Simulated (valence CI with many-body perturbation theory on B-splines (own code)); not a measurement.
The numbers below are computed, except where a source is named.
Level structure of Rn III

Level of theory: valence CI with perturbative core correlation (CI+MBPT): six valence electrons over a frozen Dirac-Fock core [Xe] 4f14 5d10, radial functions for each j: 9 s, 9 p, 8 d, 6 f, 3 g, 1 h, with the one-electron correlation potential Σ1, the two-electron term Σ2, the three-electron term Σ3, Breit, model QED; selected CI, second order for the rest, scaled by the run's own slope (own B-spline code, finite nucleus).

No measured levels were compared; by estimate levels hold to about 250 cm⁻¹ or 0.2 % of their energy and the worst to 1 %, as in measured heavy ions of charge 2 to 7. Among the levels kept, up to 1000 cm⁻¹ of a level comes from second order outside the variational space, and about a tenth of that is noise between levels of different J, which matters for small intervals.

Levels 1 to 36 of 36, with energies above the lowest level, (6s^2 6p1/2^2 6p3/2^2) J=2. "Leading %" is the weight of the configuration and term that name the level; weights of strongly mixed levels are sums over their largest components and can fall short. In the jj column 3d3/2^4 stands for four electrons in 3d with j = 3/2.

| No. | Configuration | Term | J | E (cm⁻¹) | Leading % | g | Second component | Leading jj |
| --- | --- | --- | --- | --- | --- | --- | --- | --- |
| 1 | 6s2.6p4 | 3P | 2 | 0.0 | 73 | 1.381 | 23 % 6s2.6p4 1D | 6s^2 6p1/2^2 6p3/2^2 (95 %) |
| 2 | 6s2.6p4 | 3P | 0 | 10873 | 48 |  | 48 % 6s2.6p4 1S | 6s^2 6p1/2^2 6p3/2^2 (93 %) |
| 3 | 6s2.6p4 | 3P | 1 | 31670 | 95 | 1.502 |  | 6s^2 6p1/2 6p3/2^3 (95 %) |
| 4 | 6s2.6p4 | 1D | 2 | 37678 | 72 | 1.120 | 23 % 6s2.6p4 3P | 6s^2 6p1/2 6p3/2^3 (94 %) |
| 5 | 6s2.6p4 | 1S | 0 | 76101 | 47 |  | 47 % 6s2.6p4 3P | 6s^2 6p3/2^4 (91 %) |
| 6 | 6s2.6p3.7s | 5S° | 2 | 103227 | 40 | 1.629 | 34 % 6s2.6p3.7s 3P° | 6s^2 6p1/2^2 6p3/2 7s (87 %) |
| 7 | 6s2.6p3.6d | 3D° | 2 | 104636 | 27 | 1.086 | 21 % 6s2.6p3.6d 5D° | 6s^2 6p1/2^2 6p3/2 6d3/2 (87 %) |
| 8 | 6s2.6p3.7s | 3S° | 1 | 104724 | 23 | 1.195 | 19 % 6s2.6p3.7s 3D° | 6s^2 6p1/2^2 6p3/2 7s (68 %) |
| 9 | 6s2.6p3.6d | 5D° | 3 | 106227 | 36 | 1.266 | 19 % 6s2.6p3.6d 3F° | 6s^2 6p1/2^2 6p3/2 6d3/2 (66 %) |
| 10 | 6s2.6p3.6d | 5D° | 1 | 107012 | 37 | 1.364 | 21 % 6s2.6p3.6d 3P° | 6s^2 6p1/2^2 6p3/2 6d3/2 (64 %) |
| 11 | 6s2.6p3.6d | 5D° | 0 | 107247 | 47 |  | 38 % 6s2.6p3.6d 3P° | 6s^2 6p1/2^2 6p3/2 6d3/2 (86 %) |
| 12 | 6s2.6p3.6d | 5D° | 4 | 108226 | 44 | 1.327 | 34 % 6s2.6p3.6d 3F° | 6s^2 6p1/2^2 6p3/2 6d5/2 (88 %) |
| 13 | 6s2.6p3.6d | 3D° | 2 | 108917 | 24 | 1.329 | 19 % 6s2.6p3.6d 3P° | 6s^2 6p1/2^2 6p3/2 6d5/2 (78 %) |
| 14 | 6s2.6p3.6d | 3D° | 3 | 118576 | 29 | 1.114 | 21 % 6s2.6p3.6d 3G° | 6s^2 6p1/2^2 6p3/2 6d5/2 (60 %) |
| 15 | 6s2.6p3.6d | 3D° | 1 | 120737 | 42 | 0.992 | 13 % 6s2.6p3.6d 1P° | 6s^2 6p1/2^2 6p3/2 6d5/2 (69 %) |
| 16 | 6s.6p5 | 3P° | 2 | 126992 | 48 | 1.465 | 22 % 6s2.6p3.6d 5D° | 6s 6p1/2^2 6p3/2^3 (48 %) |
| 17 | 6s2.6p3.7p | 5P | 1 | 128362 | 27 | 1.545 | 26 % 6s2.6p3.7p 3P | 6s^2 6p1/2^2 6p3/2 7p1/2 (88 %) |
| 18 | 6s2.6p3.7p | 3P | 2 | 128788 | 25 | 1.329 | 24 % 6s2.6p3.7p 5P | 6s^2 6p1/2^2 6p3/2 7p1/2 (89 %) |
| 19 | 6s2.6p3.6d | 5D° | 1 | 131224 | 23 | 1.094 | 17 % 6s2.6p3.6d 1P° | 6s^2 6p1/2 6p3/2^2 6d3/2 (65 %) |
| 20 | 6s2.6p3.7s | 5S° | 2 | 132471 | 41 | 1.517 | 34 % 6s2.6p3.7s 3D° | 6s^2 6p1/2 6p3/2^2 7s (87 %) |
| 21 | 6s2.6p3.7s | 3D° | 1 | 134675 | 43 | 1.238 | 37 % 6s2.6p3.7s 3S° | 6s^2 6p1/2 6p3/2^2 7s (79 %) |
| 22 | 6s2.6p3.6d | 1S° | 0 | 134755 | 42 |  | 32 % 6s2.6p3.6d 5D° | 6s^2 6p1/2 6p3/2^2 6d3/2 (78 %) |
| 23 | 6s2.6p3.6d | 3F° | 2 | 135282 | 42 | 1.001 | 30 % 6s2.6p3.6d 3D° | 6s^2 6p1/2 6p3/2^2 6d3/2 (86 %) |
| 24 | 6s2.6p3.7p | 5P | 3 | 135441 | 39 | 1.413 | 36 % 6s2.6p3.7p 3D | 6s^2 6p1/2^2 6p3/2 7p3/2 (90 %) |
| 25 | 6s2.6p3.7p | 3P | 1 | 135815 | 38 | 1.570 | 18 % 6s2.6p3.7p 3S | 6s^2 6p1/2^2 6p3/2 7p3/2 (88 %) |
| 26 | 6s2.6p3.6d | 3F° | 3 | 135850 | 41 | 1.274 | 35 % 6s2.6p3.6d 5D° | 6s^2 6p1/2 6p3/2^2 6d5/2 (71 %) |
| 27 | 6s2.6p3.6d | 5D° | 4 | 137300 | 39 | 1.240 | 34 % 6s2.6p3.6d 3G° | 6s^2 6p1/2 6p3/2^2 6d5/2 (87 %) |
| 28 | 6s2.6p3.7p | 3P | 2 | 137787 | 41 | 1.343 | 16 % 6s2.6p3.7p 1D | 6s^2 6p1/2^2 6p3/2 7p3/2 (88 %) |
| 29 | 6s2.6p3.6d | 3D° | 3 | 137819 | 43 | 1.138 | 27 % 6s2.6p3.6d 3G° | 6s^2 6p1/2 6p3/2^2 6d3/2 (62 %) |
| 30 | 6s2.6p3.6d | 3D° | 1 | 138463 | 56 | 0.866 | 15 % 6s.6p5 3P° | 6s^2 6p1/2 6p3/2^2 6d3/2 (51 %) |
| 31 | 6s2.6p3.7s | 3D° | 3 | 139520 | 76 | 1.320 | 15 % 6s2.6p3.6d 3D° | 6s^2 6p1/2 6p3/2^2 7s (76 %) |
| 32 | 6s2.6p3.7s | 1D° | 2 | 139875 | 48 | 1.044 | 24 % 6s2.6p3.7s 3D° | 6s^2 6p1/2 6p3/2^2 7s (72 %) |
| 33 | 6s2.6p3.6d | 1P° | 1 | 141129 | 26 | 1.137 | 23 % 6s2.6p3.6d 3P° | 6s^2 6p1/2 6p3/2^2 6d5/2 (67 %) |
| 34 | 6s2.6p3.7p | 3P | 0 | 141218 | 74 |  | 20 % 6s2.6p3.7p 1S | 6s^2 6p1/2^2 6p3/2 7p3/2 (87 %) |
| 35 | 6s2.6p3.6d | 3P° | 0 | 142027 | 41 |  | 26 % 6s2.6p3.6d 1S° | 6s^2 6p1/2 6p3/2^2 6d5/2 (64 %) |
| 36 | 6s2.6p3.6d | 3F° | 4 | 142109 | 75 | 1.208 | 13 % 6s2.6p3.6d 3G° | 6s^2 6p1/2 6p3/2^2 6d5/2 (47 %) |

The ionisation energy to 6s2.6p3 4S°_3/2 of the next ion comes out as 28.483 eV (NIST: 29.4 ± 1 eV (semi-empirical)). All 36 levels together are meant to be complete up to 143107 cm⁻¹.

Cost: the calculation behind this took 29 min of wall time on one thread of Intel Xeon at 2.3 GHz. The host was shared with other jobs, which can slow a run.
